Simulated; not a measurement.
Species: Ga15P15H36 rod of 6 cages, charge 0, multiplicity 1, gas phase. Level: PBE-D3(BJ)/def2-SVP.  1 Ha = 27.2114 eV.

| state (all at the geometry of the parent) | total energy (Ha) |
|---|---|
| parent, N electrons | -34003.55309 |
| N − 1 electrons | -34003.31787 |
| N + 1 electrons | -34003.60872 |

The Kohn–Sham HOMO–LUMO gap of the parent is 1.94 eV, and the atom farthest from the centroid lies 8.9 Å from it.

### Question
Work out the vertical ionisation energy, the vertical electron affinity and the fundamental gap. Read what the fundamental gap exceeds the Kohn–Sham gap by as a charging energy e²/C, and give C and the radius of a conducting sphere of that capacitance.

### Answer
IE = E(N − 1) − E(N) = 0.23522 Ha = 6.40 eV. EA = E(N) − E(N + 1) = 0.05563 Ha = 1.51 eV. Both are measured against an electron at rest far away. Fundamental gap IE − EA = 4.89 eV. The basis has no diffuse functions, which puts the anion too high, so the affinity is too small and the gap too large. Charging energy U = 4.89 − 1.94 = 2.95 eV. C = e²/U = 0.1602 aF·eV / 2.95 eV = 0.054 aF. A sphere has C = 4πε₀R, so R = 14.40 eV·Å / U = 4.9 Å, against 8.9 Å to the farthest nucleus. The reading is a model: it holds as far as a semilocal functional adds the electron as a classical charge, and a dielectric around the species lowers U.
